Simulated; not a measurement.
Reactions of C₃H₉AlS, SMILES `C[CH](C)[AlH][SH]`.

Isolated molecules relaxed with PBE0-D4/def2-TZVP; ΔE leaves out vibrations. CCSD(T)/CBS is the MP2 limit (def2-TZVPP, def2-QZVPP) plus CCSD(T) − MP2 in def2-TZVPP, frozen cores. This one scheme is used for every species, atoms too. DFT in def2-TZVPP. B3LYP here is the variant with VWN-RPA as its local correlation; programs differ in this. Open shells (•) are unrestricted, without spin–orbit coupling. Spin–orbit coupling would lower the free atoms: a little for Al, C, S. Elements past krypton have def2 core potentials. For Ga, Te outer-core shells are correlated without core-valence functions, so the limit isn't a true one: a few kJ/mol of doubt a bond, and 10 to 20 or more in all where bonds break to atoms. Scalar relativity is left out up to krypton. Each species was taken in one conformer, which may not be the lowest. Close contacts that the SMILES don't draw, and that count in the energies: S···Al 2.52 Å in `[CH3][Al]([CH3])[CH2]S`; Al···S 2.49 Å in `CSC[CH2][AlH2]`.

```tsv
reaction	B3LYP-D4 (kcal/mol)	CCSD/CBS(def2) (kcal/mol)
`C[CH](C)[AlH][SH]` → `[CH3][Al]([CH3])[CH2]S`	12.0	13.1
`C[CH](C)[AlH][SH]` + H₂O → `[OH][AlH][SH]` + `CCC`	-38.0	-37.9
`C[CH](C)[AlH][SH]` + H₂ → `[AlH2][SH]` + `CCC`	-9.6	-10.7
`C[CH](C)[AlH][SH]` + `COBO` → `COB(O)C(C)C` + `[AlH2][SH]`	-1.8	-2.5
`C[CH](C)[AlH][SH]` → `CSC[CH2][AlH2]`	29.7	30.7
`C[CH](C)[AlH][SH]` + HCl → `C[CH](C)[AlH][Cl]` + H₂S	-12.0	-12.2
`C[CH](C)[AlH][SH]` + `[OH][Ga]([OH])[OH]` → `[OH][AlH][SH]` + `C[CH](C)[Ga]([OH])[OH]`	-21.1	-21.8
`C[CH](C)[AlH][SH]` + `CNC` → `C[N](C)[AlH][SH]` + `CCC`	-26.6	-26.5
`C[CH](C)[AlH][SH]` + `FC([SiH3])[TeH]` → `F[CH]([SiH3])[AlH][SH]` + `CC(C)[TeH]`	-3.5	-4.0
`C[CH](C)[AlH][SH]` → Al• + 3 C• + 9 H• + S•	1199.6	1187.6
```

Q: Give the CCSD(T)/CBS values in the same order. (Best estimate.)

A: the program gave: 12.3, -36.9, -9.1, -2.3, 29.8, -11.6, -21.6, -26.3, -3.8, 1201.9 kcal/mol.

Largest T1 diagnostic: 0.018, for Al•.

Wall-clock times of runs on species here (2 to 18 atoms): PBE0-D4/def2-TZVPP single point (20 runs), 0.05 to 16 s each on 2 to 4 threads, plus one NVIDIA H100 GPU for 3 of the runs; CCSD(T)/def2-QZVPP single point (6 runs), 0.15 to 59 s each on 2 threads, plus one NVIDIA H100 GPU for one of the runs; MP2/def2-QZVPP single point (14 runs), 4.7 to 42 s each on 2 to 4 threads, plus one NVIDIA H100 GPU for 3 of the runs; PBE0-D4/def2-TZVP vibrational analysis (15 runs), 0.15 s to 4.6 min each on 2 to 4 threads. They ran on various AMD EPYC and Arm Neoverse processors (where recorded). Some hosts and some GPUs were shared, and the program was a development build.
